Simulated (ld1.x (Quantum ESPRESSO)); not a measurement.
**PW91 TM dataset for lanthanum (La), fully relativistic all-electron reference.**

lanthanum (La), norm-conserving Troullier–Martins (Kleinman–Bylander form), made with ld1.x (Quantum ESPRESSO) 7.5 (PW91, fully relativistic). Core [Xe], reference 4f0 5d1 6s2 6p0. Waves: 6p (bound, empty): rc 3.75 bohr; 5d (bound): rc 3.65 bohr; 4f (bound, empty): rc 0.85 bohr; 6s (bound): rc 2.90 bohr. Local part: the s channel. Core correction: a·sin(br)/r model core inside 0.70 bohr.

Open shells are filled in proportion to 2j + 1 (rel_dist='average').

All-electron outer shells of the reference configuration (PW91, scalar-relativistic, ld1.x):

```tsv
shell	level (eV)	outermost node (bohr)	outermost maximum (bohr)
5s	-38.98	0.77	1.41
5p	-22.43	0.83	1.58
4f	-4.41	–	0.75
6s	-3.72	1.86	3.79
5d	-3.13	0.95	2.21
6p	-1.38	2.21	4.93
```

What the tests gave:

```json
{
  "Cutoffs needed": "10 Ry and 18 Ry (the cutoffs (Ry, on a coarse ladder) from which the occupation-weighted sum of valence levels, in a spherical-Bessel basis at the reference potential, stays within 10 and 1 mRy of its value at 400 Ry) The cutoffs count occupied waves only; the empty 4f level needs 300 Ry at the loose tolerance.",
  "Ghost test": "no extra level below or beside the all-electron valence levels (p1/2, p3/2, d3/2, d5/2, f5/2, f7/2, s tested) (spherical-Bessel basis up to 400 Ry, 20 bohr box)",
  "Largest excitation error": "-1295 meV (all-electron minus pseudo) for 4f1 5d0 6s1 6p0, out of 7 test configurations"
}
```

Generation and tests took about 3.2 s on one core of a shared server CPU.
